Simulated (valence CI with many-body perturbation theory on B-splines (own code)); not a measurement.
E1 transitions of Bk LXVI

Method: configuration interaction combined with many-body perturbation theory (CI+MBPT): four valence electrons over a frozen Dirac-Fock core [Ar] 3d10, radial functions for each j: 11 s, 11 p, 10 d, 8 f, 5 g, 2 h, with the one-electron correlation potential Σ1 (screened to all orders), the two-electron term Σ2, the three-electron term Σ3, Breit, model QED; selected single and double excitations, second order for the rest, scaled by the run's own slope (own B-spline code, finite nucleus).

No measured spectrum was set against this ion. As an estimate, large intervals hold to a few tenths of a per cent, small ones and those within an open d or f shell to about a per cent. Among the levels kept, up to 570 cm⁻¹ of a level comes from second order outside the variational space, and about a tenth of that is noise between levels of different J, which matters for small intervals.

Lines 101 to 150 of 579 in falling wavelength, among levels below 1688.8 eV, chosen from the strongest by gf and those to the six lowest levels. Wavelengths and rates use the calculated energies. Electric multipoles are in the length gauge, E1 and E2 with the static RPA response of the core. Weak lines are less certain than strong ones. Lines between different terms over intervals too small for the method are left out, as are lines whose strength nearly cancels. The highest levels of a list are the least certain.

Levels are named by their leading jj configuration (3d3/2^4 stands for four electrons in 3d with j = 3/2), which in mixed levels can hold well under half, so a name can repeat and another be missing. Letters in brackets count levels of one name in rising energy.

| λ vac (nm) | Upper | Lower | A (s⁻¹) | S (a.u.) |
| --- | --- | --- | --- | --- |
| 4.426 | (4s 4p1/2 4p3/2 4f7/2) J=2 [c] | (4s 4p1/2 4p3/2 4d5/2) J=1 [c] | 1.65e+11 | 3.53e-02 |
| 4.425 | (4s 4p1/2^2 4f7/2) J=3 | (4s 4p1/2^2 4d5/2) J=2 | 4.12e+11 | 1.23e-01 |
| 4.422 | (4s 4p1/2 4p3/2 4f7/2) J=4 [b] | (4s 4p1/2 4p3/2 4d5/2) J=4 [b] | 7.56e+10 | 2.90e-02 |
| 4.404 | (4s 4p1/2 4p3/2 4f5/2) J=3 [c] | (4s 4p1/2 4p3/2 4d5/2) J=2 [a] | 9.50e+10 | 2.80e-02 |
| 4.400 | (4s 4p1/2 4p3/2 4f7/2) J=2 [a] | (4s 4p1/2 4p3/2 4d5/2) J=1 [a] | 2.32e+11 | 4.87e-02 |
| 4.398 | (4s 4p1/2 4p3/2 4f7/2) J=3 [d] | (4s 4p1/2 4p3/2 4d5/2) J=2 [c] | 1.74e+11 | 5.12e-02 |
| 4.389 | (4s 4p1/2 4p3/2 4f7/2) J=3 [b] | (4s 4p1/2 4p3/2 4d5/2) J=2 [b] | 2.15e+11 | 6.29e-02 |
| 4.372 | (4s^2 4p1/2 4f7/2) J=4 | (4s^2 4p1/2 4d5/2) J=3 | 4.14e+11 | 1.54e-01 |
| 4.364 | (4s 4p1/2 4p3/2 4f7/2) J=4 [b] | (4s 4p1/2 4p3/2 4d5/2) J=3 [b] | 1.38e+11 | 5.10e-02 |
| 4.353 | (4s^2 4p1/2 4f7/2) J=3 | (4s^2 4p1/2 4d5/2) J=2 | 4.98e+11 | 1.42e-01 |
| 4.334 | (4s 4p1/2 4p3/2 4f7/2) J=3 [a] | (4s 4p1/2 4p3/2 4d5/2) J=2 [a] | 2.53e+11 | 7.12e-02 |
| 4.328 | (4s 4p1/2 4p3/2 4f7/2) J=4 [c] | (4s 4p1/2 4p3/2 4d5/2) J=4 [c] | 6.84e+10 | 2.46e-02 |
| 4.325 | (4s 4p1/2^2 4f7/2) J=4 | (4s 4p1/2^2 4d5/2) J=3 | 3.83e+11 | 1.38e-01 |
| 4.322 | (4s 4p1/2 4p3/2 4f7/2) J=3 [b] | (4s 4p1/2 4p3/2 4d5/2) J=3 [b] | 1.25e+11 | 3.48e-02 |
| 4.320 | (4s 4p1/2 4p3/2 4f7/2) J=5 [c] | (4s 4p1/2 4p3/2 4d5/2) J=4 [c] | 2.26e+11 | 9.91e-02 |
| 4.306 | (4s^2 4p3/2 4f7/2) J=3 | (4s^2 4p3/2 4d5/2) J=2 | 4.42e+11 | 1.22e-01 |
| 4.288 | (4s 4p1/2 4p3/2 4f7/2) J=2 [b] | (4s 4p1/2 4p3/2 4d5/2) J=2 [b] | 2.67e+11 | 5.20e-02 |
| 4.273 | (4s 4p1/2 4p3/2 4f7/2) J=3 [c] | (4s 4p1/2 4p3/2 4d5/2) J=3 [c] | 1.10e+11 | 2.97e-02 |
| 4.269 | (4s 4p1/2 4p3/2 4f7/2) J=4 [b] | (4s 4p1/2 4p3/2 4d5/2) J=3 [a] | 5.53e+10 | 1.91e-02 |
| 4.259 | (4s 4p1/2 4p3/2 4f7/2) J=4 [d] | (4s 4p1/2 4p3/2 4d5/2) J=3 [c] | 4.09e+11 | 1.40e-01 |
| 4.240 | (4s 4p1/2 4p3/2 4f5/2) J=5 | (4s 4p1/2 4p3/2 4d5/2) J=4 [a] | 5.74e+10 | 2.37e-02 |
| 4.207 | (4s 4p1/2 4p3/2 4f7/2) J=6 | (4s 4p1/2 4p3/2 4d5/2) J=5 | 4.52e+11 | 2.16e-01 |
| 4.193 | (4s 4p1/2 4p3/2 4f7/2) J=4 [c] | (4s 4p1/2 4p3/2 4d5/2) J=4 [b] | 6.76e+10 | 2.21e-02 |
| 4.188 | (4s^2 4p3/2 4f7/2) J=5 | (4s^2 4p3/2 4d5/2) J=4 | 6.16e+11 | 2.46e-01 |
| 4.186 | (4s 4p1/2 4p3/2 4f7/2) J=5 [c] | (4s 4p1/2 4p3/2 4d5/2) J=4 [b] | 2.45e+11 | 9.77e-02 |
| 4.170 | (4s 4p1/2 4p3/2 4f7/2) J=5 [a] | (4s 4p1/2 4p3/2 4d5/2) J=4 [a] | 5.10e+11 | 2.01e-01 |
| 4.169 | (4s 4p1/2 4p3/2 4f7/2) J=2 [a] | (4s 4p1/2 4p3/2 4d5/2) J=2 [a] | 1.44e+11 | 2.58e-02 |
| 4.158 | (4s^2 4p3/2 4f7/2) J=4 | (4s^2 4p3/2 4d5/2) J=4 | 1.66e+11 | 5.30e-02 |
| 4.148 | (4s 4p1/2 4p3/2 4f7/2) J=5 [b] | (4s 4p1/2 4p3/2 4d5/2) J=5 | 1.86e+11 | 7.21e-02 |
| 4.143 | (4s^2 4p3/2 4f7/2) J=2 | (4s^2 4p3/2 4d5/2) J=2 | 2.82e+11 | 4.95e-02 |
| 4.113 | (4s 4p1/2 4p3/2 4f7/2) J=4 [d] | (4s 4p1/2 4p3/2 4d5/2) J=3 [b] | 1.18e+11 | 3.66e-02 |
| 4.077 | (4s 4p1/2 4p3/2 4f5/2) J=4 [c] | (4s 4p1/2 4p3/2 4d5/2) J=4 [a] | 1.25e+11 | 3.75e-02 |
| 4.067 | (4s 4p1/2 4d5/2^2) J=2 [a] | (4s 4p1/2 4p3/2 4d5/2) J=1 [c] | 1.54e+11 | 2.56e-02 |
| 4.037 | (4s 4p1/2 4p3/2 4f7/2) J=3 [d] | (4s 4p1/2 4p3/2 4d5/2) J=3 [b] | 8.71e+10 | 1.98e-02 |
| 4.008 | (4s 4p1/2 4d3/2 4d5/2) J=4 [b] | (4s 4p1/2 4p3/2 4d3/2) J=3 [c] | 9.25e+10 | 2.64e-02 |
| 3.988 | (4s 4p1/2 4d3/2 4d5/2) J=3 [d] | (4s 4p1/2 4p3/2 4d3/2) J=2 [d] | 1.17e+11 | 2.56e-02 |
| 3.966 | (4s 4p1/2 4d5/2^2) J=3 [a] | (4s 4p1/2 4p3/2 4d5/2) J=2 [c] | 4.45e+11 | 9.59e-02 |
| 3.965 | (4s 4p1/2 4p3/2 4d5/2) J=2 [b] | (4s 4p1/2 4p3/2^2) J=2 [b] | 2.95e+11 | 4.55e-02 |
| 3.965 | (4s 4p1/2 4d3/2 4d5/2) J=3 [b] | (4s 4p1/2 4p3/2 4d3/2) J=3 [c] | 1.38e+11 | 2.98e-02 |
| 3.964 | (4s 4p1/2 4d5/2^2) J=4 [a] | (4s 4p1/2 4p3/2 4d5/2) J=3 [c] | 3.93e+11 | 1.09e-01 |
| 3.954 | (4s 4p1/2 4d5/2^2) J=2 [a] | (4s 4p1/2 4p3/2 4d5/2) J=1 [b] | 2.48e+11 | 3.78e-02 |
| 3.948 | (4s 4p1/2 4d3/2 4d5/2) J=4 [b] | (4s 4p1/2 4p3/2 4d3/2) J=3 [b] | 1.15e+11 | 3.14e-02 |
| 3.939 | (4s 4p1/2 4d3/2 4d5/2) J=4 [a] | (4s 4p1/2 4p3/2 4d3/2) J=4 | 8.06e+10 | 2.19e-02 |
| 3.910 | (4s 4p1/2 4d5/2^2) J=1 [a] | (4s 4p1/2 4p3/2 4d5/2) J=2 [d] | 2.73e+11 | 2.41e-02 |
| 3.901 | (4s 4p1/2 4d5/2^2) J=2 [b] | (4s 4p1/2 4p3/2 4d5/2) J=3 [d] | 2.41e+11 | 3.54e-02 |
| 3.896 | (4s 4p1/2 4d5/2^2) J=4 [b] | (4s 4p1/2 4p3/2 4d5/2) J=3 [d] | 1.52e+12 | 3.99e-01 |
| 3.896 | (4s 4p1/2 4d5/2^2) J=3 [b] | (4s 4p1/2 4p3/2 4d5/2) J=2 [d] | 1.79e+12 | 3.65e-01 |
| 3.892 | (4s 4p1/2 4d3/2 4d5/2) J=2 [e] | (4s 4p1/2 4p3/2 4d3/2) J=2 [d] | 1.81e+11 | 2.64e-02 |
| 3.888 | (4s 4p1/2 4d5/2^2) J=5 | (4s 4p1/2 4p3/2 4d5/2) J=4 [c] | 8.72e+11 | 2.78e-01 |
| 3.880 | (4s 4p1/2 4d5/2^2) J=2 [b] | (4s 4p1/2 4p3/2 4d5/2) J=2 [c] | 4.51e+11 | 6.50e-02 |

Timing: the calculation behind this needed 2.8 min of wall time on one thread of Arm Neoverse V1. The host was shared with other jobs, which can slow a run.
